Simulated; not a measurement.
Two isomers of CH6AlFSi2: A = `FC[SiH]1[AlH][SiH2]1`, B = `[F][Al]1[SiH2]C[SiH2]1`.

Isolated molecules relaxed with PBE0-D4/def2-TZVP; ΔE leaves out vibrations. CCSD(T)/CBS is the MP2 limit (def2-TZVPP, def2-QZVPP) plus CCSD(T) − MP2 in def2-TZVPP, frozen cores. Functionals use def2-TZVPP. B3LYP here is the variant with VWN-RPA as its local correlation; programs differ in this. Each species was taken in one conformer, which may not be the lowest.

Q: Which isomer does CCSD(T)/CBS put lower? Give the gap. (An estimate is asked.)

A: Computed: B, by 363.6 kJ/mol.

Q: Give E(B) − E(A) in kJ/mol with HF/def2-TZVPP, B3LYP-D4, PBE-D4, ωB97M-V, B3LYP, B2PLYP, MP2/def2-TZVPP. (Estimate.)

A: the program gave: HF/def2-TZVPP -365.8, B3LYP-D4 -351.7, PBE-D4 -328.6, ωB97M-V -358.5, B3LYP -347.8, B2PLYP -359.5, MP2/def2-TZVPP -376.8. None reverses the order clearly.

Largest T1 diagnostic: 0.014.

From PBE to PBE0 (25 % exact exchange), in def2-TZVPP and without D4, E(B) − E(A) moves by −12.4 kJ/mol. The D4 term adds −3.9 kJ/mol with B3LYP and −1.9 kJ/mol with PBE0; it sums over pairs of atoms, weighted by their polarisabilities, and B3LYP, whose exchange is more repulsive, gets the larger term.

Wall-clock times of runs on species here (11 atoms): PBE-D4/def2-TZVPP single point (2 runs), 3.2 to 5 s each; PBE0-D4/def2-TZVP vibrational analysis, 7.6 min. They ran on 4 threads of Arm Neoverse N1 or Arm Neoverse V1 (where recorded). Some hosts were shared, so the times are rough. The program was a development build.
